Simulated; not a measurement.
**One elementary step**

Start structure (C2H7AlO2, singlet), relaxed at PBE0-D4/def2-TZVP:

Al1  (-0.722, -0.869, -1.096)
O2  (0.291, -1.647, -0.005)
C3  (1.090, -1.365, 1.101)
O4  (-1.007, 0.786, -1.080)
C5  (-0.619, 1.931, -0.386)
H6  (0.236, 1.755, 0.278)
H7  (-1.440, -1.733, -2.185)
H8  (2.151, -1.427, 0.834)
H9  (0.904, -0.365, 1.514)
H10  (0.902, -2.096, 1.894)
H11  (-0.338, 2.720, -1.093)
H12  (-1.447, 2.309, 0.223)
(Å)

The step: C₂H₇AlO₂ ([CH3][O][AlH][O][CH3]) → CH₃AlO ([CH2]1[O][AlH]1) + CH₄O ([CH3][OH]) (still joined by a long Al–O bond); bonds formed: Al1–C5, O2–H6; bonds broken: C5–H6; bonds weakened to dative contacts: Al1–O2. Program: an electronic-structure code. Basis: def2-TZVPP and def2-QZVPP. Cores are frozen in the correlated methods. Extrapolation: Hartree–Fock as exp(−7.88 √X), correlation as X^−2.97. Energies below are by CCSD(T) at an estimated basis limit (MP2 extrapolated from triple and quadruple zeta, plus CCSD(T) − MP2 in triple zeta).

(1) What are the electronic barrier and the energy of the step, from the start structure to the end structure? (To be estimated.)

T1 diagnostic: at most 0.015.

Results:

(1) The calculation gives: Barrier 68.94 kcal/mol; step energy 58.00 kcal/mol (uphill); reverse barrier, their difference, 10.95 kcal/mol. Barrier and step energy count from the start structure, the reverse barrier from the end structure.

The saddle point: One imaginary mode of 947i cm⁻¹.
```json
{"pair": "Al1–C5", "start (Å)": "2.89", "saddle (Å)": "1.98", "end (Å)": "1.89"}
{"pair": "O2–H6", "start (Å)": "3.41", "saddle (Å)": "1.12", "end (Å)": "0.98"}
{"pair": "Al1–O2", "start (Å)": "1.68", "saddle (Å)": "1.87", "end (Å)": "1.95"}
{"pair": "C5–H6", "start (Å)": "1.10", "saddle (Å)": "1.66", "end (Å)": "2.76"}
```

Zero-point energy (harmonic, PBE0-D4): ZPE is 57.09 kcal/mol at the start and 54.54 kcal/mol at the saddle, so the barrier goes from 68.94 to 66.39 kcal/mol.

Labels in which every atom is bracketed show which atoms are joined, not bond orders.

For scale, one of the runs: CCSD(T)/def2-TZVPP, 264 basis functions, launched by `dft run in.yaml --threads 8 --pin off --events-out ev --progress --plain --max-ram 19148MiB`. Time: 78 s of wall clock on 8 CPU threads of an Arm Neoverse V2; the host was shared. Peak host memory: 6.6 GiB.
